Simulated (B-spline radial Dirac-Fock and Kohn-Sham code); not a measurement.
## EELS cross sections of the Es M3 edge

System: atomic einsteinium, configuration [Rn] 5f11 7s2. The computed values come from a radial finite-basis atomic code: the first Born approximation with generalised oscillator strengths from a Dirac-Hartree-Slater potential (longitudinal and transverse terms; continuum final states only, so no white lines or fine structure). The edge is taken at 5246.7 eV (orbital energy of the model).

Generalised oscillator strength df/dE of the whole subshell in 10⁻³ per eV, against momentum transfer:

| q (1/a₀) | 30 eV above | 40 eV above | 50 eV above | 80 eV above |
| --- | --- | --- | --- | --- |
| 0.0400 | 0.538 | 0.531 | 0.525 | 0.522 |
| 0.0695 | 0.538 | 0.531 | 0.525 | 0.522 |
| 0.121 | 0.538 | 0.531 | 0.525 | 0.522 |
| 0.210 | 0.538 | 0.531 | 0.525 | 0.522 |
| 0.365 | 0.538 | 0.531 | 0.525 | 0.523 |
| 0.634 | 0.538 | 0.531 | 0.526 | 0.523 |
| 1.10 | 0.539 | 0.532 | 0.527 | 0.524 |
| 1.91 | 0.542 | 0.536 | 0.531 | 0.528 |
| 3.33 | 0.550 | 0.545 | 0.541 | 0.538 |
| 5.78 | 0.564 | 0.565 | 0.564 | 0.561 |
| 10.0 | 0.550 | 0.560 | 0.565 | 0.566 |
| 17.5 | 0.329 | 0.340 | 0.347 | 0.351 |
| 30.3 | 0.0483 | 0.0501 | 0.0513 | 0.0522 |

As q goes to zero the values tend to the optical oscillator strength. At 80 eV above the edge the largest value on this grid is at q = 10.0 per a₀; a free electron at rest would take up the loss of 5327 eV at q = 19.8 per a₀, where the Bethe ridge forms once the loss is well above the edge energy.
